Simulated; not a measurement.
Species: C₂Si in its linear Si–C–C form (the molecule's ground-state structure is a T-shaped ring), charge 0, multiplicity 1. 
Coordinates optimised at B3LYP-D3(BJ)/def2-TZVP:
SMILES: [C]([Si])[C]
```xyz
3

Si     0.0000     0.0000    -1.0755
C      0.0000     0.0000     0.6164
C      0.0000     0.0000     1.8931
```
Charge 0, spin multiplicity 1.

Basis-set convergence of Hartree-Fock and CCSD correlation energies (hartree) with the program. Cores are frozen in MP2, double hybrids, RPA and coupled cluster. Open shells: UHF or UKS. Spin-orbit coupling is left out. Non-relativistic.

In all three bases the restricted Hartree-Fock reference is not the lowest determinant (it is unstable towards an unrestricted one); the energies below are for the restricted reference. 

| basis | functions | E(HF) | E(corr, CCSD) |
|---|---|---|---|
| cc-pV(D+d)Z | 51 | -364.50878 | -0.32414 |
| cc-pV(T+d)Z | 99 | -364.53508 | -0.38008 |
| cc-pV(Q+d)Z | 174 | [?] | [?] |

Question: Fill in the missing entries.

Answer: 
- cc-pV(Q+d)Z, E(HF): -364.54199
- cc-pV(Q+d)Z, E(corr, CCSD): -0.39837
